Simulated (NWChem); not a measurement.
System: BH$_{2}$SClF$_{2}$; SMILES of its parts FB(F)Cl.S

Input file for NWChem:

```
start job
memory heap 200 mb stack 900 mb global 1100 mb
geometry units angstroms noautoz
  B      0.612816     0.636911    -0.012046
  F      1.295414     0.415930    -1.113971
  F      1.172714     0.369606     1.151188
  Cl    -0.865468     1.583835    -0.066558
  S     -0.619172    -1.939832    -0.075321
  H      0.467173    -2.601843     0.376697
  H     -1.128324    -1.809197     1.167901
end
basis spherical
  B library 6-311++g**
  F library 6-311++g**
  Cl library 6-311++g**
  S library 6-311++g**
  H library 6-311++g**
end
dft
  xc xpbe96 cpbe96
  iterations 150
  mulliken
end
task dft energy
```

Excerpt of the output:

```
             Northwest Computational Chemistry Package (NWChem) 7.3.0
             --------------------------------------------------------

 C1  symmetry detected

                             Geometry "geometry" -> ""
                             -------------------------

 Output coordinates in angstroms (scale by  1.889725989 to convert to a.u.)

  No.       Tag          Charge          X              Y              Z
 ---- ---------------- ---------- -------------- -------------- --------------
    1 B                    5.0000     0.54379985     0.66964871    -0.00262665
    2 F                    9.0000     1.22723276     0.53982623    -1.11845680
    3 F                    9.0000     1.14908591     0.44730393     1.14726145
    4 Cl                  17.0000    -1.02857252     1.45217459    -0.01870679
    5 S                   16.0000    -0.40445383    -2.02381116    -0.08918027
    6 H                    1.0000     0.75445076    -2.57125600     0.33504679
    7 H                    1.0000    -0.90332379    -1.96714848     1.16374443

 Effective nuclear repulsion energy (a.u.)     269.2570563434

  pbe96 is a nonlocal functional; adding pw91lda local functional.

                                 NWChem DFT Module
                                 -----------------

 Summary of "ao basis" -> "ao basis" (spherical)
 ------------------------------------------------------------------------------
       Tag                 Description            Shells   Functions and Types
 ---------------- ------------------------------  ------  ---------------------
 B                         6-311++g**               10       22   5s4p1d
 F                         6-311++g**               10       22   5s4p1d
 Cl                        6-311++g**               14       30   7s6p1d
 S                         6-311++g**               14       30   7s6p1d
 H                         6-311++g**                5        7   4s1p

            General Information
            -------------------
          SCF calculation type: DFT
          Wavefunction type:  closed shell.
          No. of atoms     :     7
          No. of electrons :    58
           Alpha electrons :    29
            Beta electrons :    29
          Charge           :     0
          Spin multiplicity:     1
          Use of symmetry is: off; symmetry adaption is: off
          Maximum number of iterations: 150
          AO basis - number of functions:   140
                     number of shells:    68
          Convergence on energy requested:  1.00D-06
          Convergence on density requested:  1.00D-05
          Convergence on gradient requested:  5.00D-04

              XC Information
              --------------
          PerdewBurkeErnzerhof Exchange Functional  1.000
            Perdew 1991 LDA Correlation Functional  1.000 local
           PerdewBurkeErnz. Correlation Functional  1.000 non-local

             Grid Information
             ----------------
          Grid used for XC integration:  medium
          Radial quadrature: Mura-Knowles
          Angular quadrature: Lebedev.
          Tag              B.-S. Rad. Rad. Pts. Rad. Cut. Ang. Pts.
          ---              ---------- --------- --------- ---------
          B                   0.85       49          14.0       434
          F                   0.50       49          13.0       434
          Cl                  1.00       88          15.0       590
          S                   1.00       88          13.0       590
          H                   0.35       45          14.0       434
          Grid pruning is: on
          Number of quadrature shells:   413
          Spatial weights used:  Erf1

      Superposition of Atomic Density Guess
      -------------------------------------

 Sum of atomic energies:       -1081.30709800

      Non-variational initial energy
      ------------------------------

 Total energy =   -1082.462647
 1-e energy   =   -2032.328279
 2-e energy   =     680.608576
 HOMO         =      -0.325818
 LUMO         =       0.025612

     ---------------------------------------------
      Total Density - Mulliken Population Analysis
     ---------------------------------------------

    Atom       Charge   Shell Charges
 -----------   ------   -------------------------------------------------------
    1 B    5     4.56   1.13  0.86  0.27  0.57  0.63  0.44  0.31  0.05  0.04  0.26
    2 F    9     9.14   1.08  0.92  1.20  1.10  2.55  0.84  1.69 -0.24  0.01  0.00
    3 F    9     9.16   1.08  0.92  1.20  1.10  2.55  0.84  1.69 -0.23  0.01  0.00
    4 Cl  17    17.24   0.78  1.19  0.91  1.08  0.98  1.03  7.41 -1.50  1.05  3.10  1.33 -0.01 -0.13  0.01
    5 S   16    16.32   0.77  1.19  0.95  1.04  1.07  0.83  1.85  4.06  1.00  2.69  1.00 -0.02 -0.13  0.03
    6 H    1     0.79   0.19  0.45  0.11  0.02  0.03
    7 H    1     0.79   0.19  0.44  0.11  0.02  0.03

   convergence    iter        energy       DeltaE   RMS-Dens  Diis-err
 ---------------- ----- ----------------- --------- --------- ---------
 d= 0,ls=0.0,diis     1  -1083.6474762647 -1.35D+03  1.34D-02  2.54D+00
 d= 0,ls=0.0,diis     2  -1083.4982272725  1.49D-01  1.12D-02  3.40D+00
 d= 0,ls=0.0,diis     3  -1083.7535170310 -2.55D-01  2.33D-03  5.03D-01
 d= 0,ls=0.0,diis     4  -1083.7866724809 -3.32D-02  1.87D-03  2.55D-02
 d= 0,ls=0.0,diis     5  -1083.7892530984 -2.58D-03  7.38D-04  3.05D-03
  Resetting Diis
 d= 0,ls=0.0,diis     6  -1083.7896513150 -3.98D-04  1.13D-04  1.12D-04
 d= 0,ls=0.0,diis     7  -1083.7896636107 -1.23D-05  6.18D-05  1.61D-05
 d= 0,ls=0.0,diis     8  -1083.7896603286  3.28D-06  3.29D-05  5.53D-05
 d= 0,ls=0.0,diis     9  -1083.7896651903 -4.86D-06  5.75D-06  8.37D-07
 d= 0,ls=0.0,diis    10  -1083.7896652682 -7.78D-08  1.18D-06  2.28D-08

[...]
```

Level: PBE/6-311++G** (spherical d). All runs use the structure optimised with PBE0/def2-SVP.
